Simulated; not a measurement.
# Energy profile

The step: C₂H₈Si (CC[SiH3]) + HCl → SiH₃Cl ([SiH3][Cl]) + C₂H₆ (CC); bonds formed: Si1–Cl8, C2–H7; bonds broken: Si1–C2, H7–Cl8 (atoms numbered as in the saddle structure below).

```json
{"atom": "Si1", "x (Å)": "-0.6592", "y (Å)": "0.2063", "z (Å)": "1.2936"}
{"atom": "C2", "x (Å)": "0.7845", "y (Å)": "0.1018", "z (Å)": "-0.2842"}
{"atom": "C3", "x (Å)": "0.2062", "y (Å)": "-0.9134", "z (Å)": "-1.2519"}
{"atom": "H4", "x (Å)": "-0.2464", "y (Å)": "0.9594", "z (Å)": "2.4892"}
{"atom": "H5", "x (Å)": "-2.0565", "y (Å)": "0.1096", "z (Å)": "0.8420"}
{"atom": "H6", "x (Å)": "-0.2683", "y (Å)": "-1.2126", "z (Å)": "1.5825"}
{"atom": "H7", "x (Å)": "0.0864", "y (Å)": "1.1144", "z (Å)": "-0.0250"}
{"atom": "Cl8", "x (Å)": "-0.8773", "y (Å)": "2.5685", "z (Å)": "0.2658"}
{"atom": "H9", "x (Å)": "1.3397", "y (Å)": "0.8795", "z (Å)": "-0.8292"}
{"atom": "H10", "x (Å)": "1.5044", "y (Å)": "-0.2993", "z (Å)": "0.4323"}
{"atom": "H11", "x (Å)": "-0.2748", "y (Å)": "-1.7434", "z (Å)": "-0.7304"}
{"atom": "H12", "x (Å)": "-0.5330", "y (Å)": "-0.4417", "z (Å)": "-1.9018"}
{"atom": "H13", "x (Å)": "0.9945", "y (Å)": "-1.3290", "z (Å)": "-1.8830"}
```

Electronic energies by CCSD(T) at an estimated basis limit (MP2 extrapolated from triple and quadruple zeta, plus CCSD(T) − MP2 in triple zeta), on PBE0-D4/def2-TZVP structures; C₂H₉ClSi, closed shell; no counterpoise correction. Computed with an electronic-structure code (basis: def2-TZVPP and def2-QZVPP); correlated methods freeze the cores. Extrapolation: Hartree–Fock as exp(−7.88 √X), correlation as X^−2.97.

Problem. Give the profile in kcal/mol, counted from the separated reactants. (An estimate is asked for; the value comes from the calculation.)

Solution. Computed:
```tsv
point	kcal/mol
separated: C₂H₈Si (linked as [CH3][CH2][SiH3]; Si1, C2, C3, H4, H5, H6, H9, H10, H11, H12, H13; singlet) + HCl (H7, Cl8; singlet)	0.00
start structure	-1.97
saddle	38.89
end structure	-26.08
separated: SiH₃Cl (linked as [SiH3][Cl]; Si1, H4, H5, H6, Cl8; singlet) + C₂H₆ (linked as [CH3][CH3]; C2, C3, H7, H9, H10, H11, H12, H13; singlet)	-24.44
```

No T1 diagnostic of these runs exceeds 0.011.

For scale, one of the runs: CCSD(T)/def2-TZVPP, 272 basis functions, launched by `dft run in.yaml --threads 8 --pin off --events-out ev --progress --plain --max-ram 19148MiB`. The run took 23 s on 8 CPU threads of an Intel Xeon 6975P-C (shared host), with 7.6 GiB of host memory at its peak.
